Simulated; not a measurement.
# Molecular dynamics of B₉BrN₉

Input file:

```yaml
crystal:
  lattice:
    - [7.53, 0.0, 0.0]
    - [-3.765, 6.521171, 0.0]
    - [0.0, 0.0, 11.0]
  atoms:
    - { symbol: B, position: [-0.00864722, -0.00723593, 0.08578186] }
    - { symbol: "N", position: [0.21345079, 0.1038157, 0.08560925] }
    - { symbol: B, position: [-0.0075387, 0.32480634, 0.08989884] }
    - { symbol: "N", position: [0.21352017, 0.43717885, 0.08661588] }
    - { symbol: B, position: [-0.00751116, 0.66180674, 0.09003374] }
    - { symbol: "N", position: [0.21353636, 0.77044724, 0.08667371] }
    - { symbol: B, position: [0.32458023, -0.00726933, 0.08576592] }
    - { symbol: "N", position: [0.54651974, 0.10353984, 0.08538086] }
    - { symbol: B, position: [0.3245705, 0.32598451, 0.08573712] }
    - { symbol: "N", position: [0.54647819, 0.43707869, 0.08537283] }
    - { symbol: B, position: [0.32450714, 0.65929941, 0.0868933] }
    - { symbol: "N", position: [0.54650814, 0.77030961, 0.0858994] }
    - { symbol: B, position: [0.65768875, -0.00733406, 0.08615021] }
    - { symbol: "N", position: [0.88012032, 0.103775, 0.08590419] }
    - { symbol: B, position: [0.65523085, 0.32463214, 0.08905391] }
    - { symbol: "N", position: [0.88016239, 0.43712093, 0.09377358], spin: 0.13 }
    - { symbol: B, position: [0.65766589, 0.65914588, 0.08621486] }
    - { symbol: "N", position: [0.88011502, 0.77053137, 0.08595481] }
    - { symbol: Br, position: [0.867741, 0.43111345, 0.34510404], spin: 0.53 }
magnetization:
  spin_polarized: true
basis:
  ecutwfc: 420.0
kpoints:
  mp_grid: { grid: [2, 2, 1] }
hamiltonian:
  xc: pbe
scf:
  occupations: { method: fermi_dirac, width: 0.05 }
  lower_state_search: "off"
md:
  timestep: 1
  n_steps: 60
  ensemble: nvt_langevin
  temperature: 500.0
  initial_velocities: maxwell_boltzmann
  seed: 838547
  friction: 0.02
```

Command:

```bash
$ dft run input.yaml --threads 1 --pin off --max-ram 3072MiB --backend cpu --events-out ev --progress --plain --runs-dir out
```

It starts from a partly relaxed structure (largest force component 0.06 eV/Å).

Output, in part (one step line in 2):

```
md step     0: t =     0.00 fs  T =   473.7 K  F+E_penalty+E_count = -7663.98097278 eV  E_kin = 1.163340 eV  (15 SCF iters)
md step     2: t =     2.00 fs  T =   412.7 K  F+E_penalty+E_count = -7663.87471308 eV  E_kin = 1.013685 eV  (9 SCF iters)
md step     4: t =     4.00 fs  T =   329.4 K  F+E_penalty+E_count = -7663.62709379 eV  E_kin = 0.808997 eV  (9 SCF iters)
md step     6: t =     6.00 fs  T =   270.9 K  F+E_penalty+E_count = -7663.37603292 eV  E_kin = 0.665346 eV  (9 SCF iters)
md step     8: t =     8.00 fs  T =   271.6 K  F+E_penalty+E_count = -7663.26916984 eV  E_kin = 0.667016 eV  (9 SCF iters)
md step    10: t =    10.00 fs  T =   286.0 K  F+E_penalty+E_count = -7663.31333799 eV  E_kin = 0.702445 eV  (9 SCF iters)
md step    12: t =    12.00 fs  T =   289.8 K  F+E_penalty+E_count = -7663.36672997 eV  E_kin = 0.711695 eV  (10 SCF iters)
md step    14: t =    14.00 fs  T =   365.2 K  F+E_penalty+E_count = -7663.38104450 eV  E_kin = 0.896790 eV  (10 SCF iters)
md step    16: t =    16.00 fs  T =   364.1 K  F+E_penalty+E_count = -7663.34041705 eV  E_kin = 0.894236 eV  (10 SCF iters)
md step    18: t =    18.00 fs  T =   339.5 K  F+E_penalty+E_count = -7663.26187362 eV  E_kin = 0.833775 eV  (9 SCF iters)
md step    20: t =    20.00 fs  T =   346.7 K  F+E_penalty+E_count = -7663.14585187 eV  E_kin = 0.851428 eV  (9 SCF iters)
md step    22: t =    22.00 fs  T =   359.8 K  F+E_penalty+E_count = -7663.06990670 eV  E_kin = 0.883658 eV  (9 SCF iters)
md step    24: t =    24.00 fs  T =   391.9 K  F+E_penalty+E_count = -7663.08854385 eV  E_kin = 0.962534 eV  (10 SCF iters)
md step    26: t =    26.00 fs  T =   407.4 K  F+E_penalty+E_count = -7663.11906256 eV  E_kin = 1.000594 eV  (10 SCF iters)
md step    28: t =    28.00 fs  T =   433.6 K  F+E_penalty+E_count = -7663.17032989 eV  E_kin = 1.064964 eV  (11 SCF iters)
md step    30: t =    30.00 fs  T =   435.2 K  F+E_penalty+E_count = -7663.18228775 eV  E_kin = 1.068842 eV  (11 SCF iters)
md step    32: t =    32.00 fs  T =   395.6 K  F+E_penalty+E_count = -7663.09073072 eV  E_kin = 0.971562 eV  (11 SCF iters)
md step    34: t =    34.00 fs  T =   391.8 K  F+E_penalty+E_count = -7662.91331078 eV  E_kin = 0.962316 eV  (12 SCF iters)
md step    36: t =    36.00 fs  T =   304.0 K  F+E_penalty+E_count = -7662.69777686 eV  E_kin = 0.746598 eV  (12 SCF iters)
md step    38: t =    38.00 fs  T =   289.0 K  F+E_penalty+E_count = -7662.58954216 eV  E_kin = 0.709855 eV  (11 SCF iters)
md step    40: t =    40.00 fs  T =   334.5 K  F+E_penalty+E_count = -7662.64557307 eV  E_kin = 0.821496 eV  (11 SCF iters)
md step    42: t =    42.00 fs  T =   357.8 K  F+E_penalty+E_count = -7662.76479456 eV  E_kin = 0.878838 eV  (12 SCF iters)
md step    44: t =    44.00 fs  T =   423.5 K  F+E_penalty+E_count = -7662.89641891 eV  E_kin = 1.040108 eV  (12 SCF iters)
md step    46: t =    46.00 fs  T =   495.8 K  F+E_penalty+E_count = -7662.94159521 eV  E_kin = 1.217730 eV  (11 SCF iters)
md step    48: t =    48.00 fs  T =   457.9 K  F+E_penalty+E_count = -7662.81069339 eV  E_kin = 1.124464 eV  (11 SCF iters)
md step    50: t =    50.00 fs  T =   411.2 K  F+E_penalty+E_count = -7662.65318161 eV  E_kin = 1.009782 eV  (11 SCF iters)
md step    52: t =    52.00 fs  T =   439.5 K  F+E_penalty+E_count = -7662.65290927 eV  E_kin = 1.079301 eV  (10 SCF iters)
md step    54: t =    54.00 fs  T =   532.8 K  F+E_penalty+E_count = -7662.83578360 eV  E_kin = 1.308490 eV  (11 SCF iters)
md step    56: t =    56.00 fs  T =   593.6 K  F+E_penalty+E_count = -7663.05564959 eV  E_kin = 1.457964 eV  (11 SCF iters)
md step    58: t =    58.00 fs  T =   682.1 K  F+E_penalty+E_count = -7663.13075335 eV  E_kin = 1.675081 eV  (11 SCF iters)
md step    60: t =    60.00 fs  T =   630.1 K  F+E_penalty+E_count = -7662.99092066 eV  E_kin = 1.547443 eV  (13 SCF iters)
```

All steps were run. The mean temperature of the second half is 11 % below the set value. A run of 0.06 ps of so small a system gives no equilibrium averages. Limits of this set-up: slab without dipole correction.

Mean squared displacements from the first frame to the last, about the centre of mass: B 0.01 Å², N 0.01 Å², Br 0.00 Å².

Last frame:

```xyz
19
Lattice="7.5300 0.0000 0.0000 -3.7650 6.5212 0.0000 0.0000 0.0000 11.0000" Properties=species:S:1:pos:R:3
B -0.069 -0.036 1.056
N 1.228 0.684 0.987
B -1.304 2.090 0.866
N -0.045 2.774 1.039
B -2.586 4.260 0.891
N -1.317 5.011 0.927
B 2.432 -0.117 0.997
N 3.652 0.636 0.877
B 1.208 2.086 1.077
N 2.443 2.819 0.862
B -0.053 4.260 1.045
N 1.191 4.944 1.062
B 4.933 -0.028 1.012
N 6.202 0.633 1.004
B 3.684 2.111 0.861
N 4.919 2.848 0.812
B 2.446 4.221 1.036
N 3.739 4.990 0.925
Br 4.895 2.822 3.879
```

The run took 21 min on 1 thread of Arm Neoverse V1, on a shared host, peak memory 0.91 GiB.
